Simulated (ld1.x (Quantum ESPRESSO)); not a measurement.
**Cf (Z = 98) TM: all-electron and pseudo phase curves**

```
Element                 : californium (Cf)
Generator               : ld1.x (Quantum ESPRESSO) 7.5
Type                    : norm-conserving Troullier–Martins (Kleinman–Bylander form)
Functional              : LDA (PZ)
Relativity              : scalar-relativistic
Frozen core             : [Rn]
Valence charge          : 12
Reference configuration : 5f9 6d1 7s2 7p0
Partial waves           : 7s (bound): rc 2.16 bohr; 7p (bound, empty): rc 2.88 bohr; 5f (bound): rc 1.38 bohr; 6d (bound): rc 2.68 bohr
Local potential         : the d channel
Core correction         : none
```

The phase is arctan(r·u′/u) with u = r·R(r), unwrapped; energies in Ry, scanned from -3 to 5 Ry. A pole is an energy at which the radial function vanishes at the test radius. The pseudo phase is shifted by a multiple of π to meet the all-electron one at the reference energy, and phase errors are pseudo minus all-electron; the curves can meet again beyond the range given. Levels narrower than the energy grid can be missing from the lists of poles.

Task: For each channel, where are the poles, and over which energies does the pseudopotential scatter like the atom?

Result:

| channel | radius (bohr) | reference energy (Ry) | poles, all-electron | poles, pseudo | unbroken range about the reference energy with phases within 0.05 rad | phase error 1 Ry above the reference energy (rad) |
| --- | --- | --- | --- | --- | --- | --- |
| s | 3.15 | -0.36 | 1.49 | -0.68, 1.89 | -0.5 to 2.1 | +0.038 |
| p | 3.15 | -0.09 | -1.90, 3.18 | 0.07 | -1.0 to 0.0 | -2.167 |
| d | 3.15 | -0.15 | 0.58 | 0.57 | below 2.1 | -0.003 |
| f | 3.15 | -0.62 | -0.59, 3.33 | -0.59, 3.67 | below 1.0 | +0.007 |

Note: ghost state, extra bound levels that the all-electron valence spectrum of the same l lacks: s at -9.4 eV. A true bound ghost makes a file unfit for plane-wave use.

Phases in the s channel:

```json
{"E (Ry)": "-3.00", "all-electron": "1.358", "pseudo": "4.491"}
{"E (Ry)": "-2.52", "all-electron": "1.329", "pseudo": "4.460"}
{"E (Ry)": "-2.04", "all-electron": "1.287", "pseudo": "4.413"}
{"E (Ry)": "-1.56", "all-electron": "1.215", "pseudo": "4.333"}
{"E (Ry)": "-1.08", "all-electron": "1.067", "pseudo": "4.156"}
{"E (Ry)": "-0.60", "all-electron": "0.605", "pseudo": "0.722"}
{"E (Ry)": "-0.12", "all-electron": "-0.724", "pseudo": "-0.698"}
{"E (Ry)": "0.36", "all-electron": "-1.289", "pseudo": "-1.251"}
{"E (Ry)": "0.84", "all-electron": "-1.463", "pseudo": "-1.425"}
{"E (Ry)": "1.32", "all-electron": "-1.549", "pseudo": "-1.510"}
{"E (Ry)": "1.80", "all-electron": "-1.607", "pseudo": "-1.563"}
{"E (Ry)": "2.28", "all-electron": "-1.656", "pseudo": "-1.603"}
{"E (Ry)": "2.76", "all-electron": "-1.709", "pseudo": "-1.637"}
{"E (Ry)": "3.24", "all-electron": "-1.779", "pseudo": "-1.671"}
{"E (Ry)": "3.72", "all-electron": "-1.900", "pseudo": "-1.709"}
{"E (Ry)": "4.20", "all-electron": "-2.210", "pseudo": "-1.758"}
{"E (Ry)": "4.68", "all-electron": "-3.351", "pseudo": "-1.831"}
```

The calculation behind this took 6.1 s of wall time on one thread (processor not recorded).
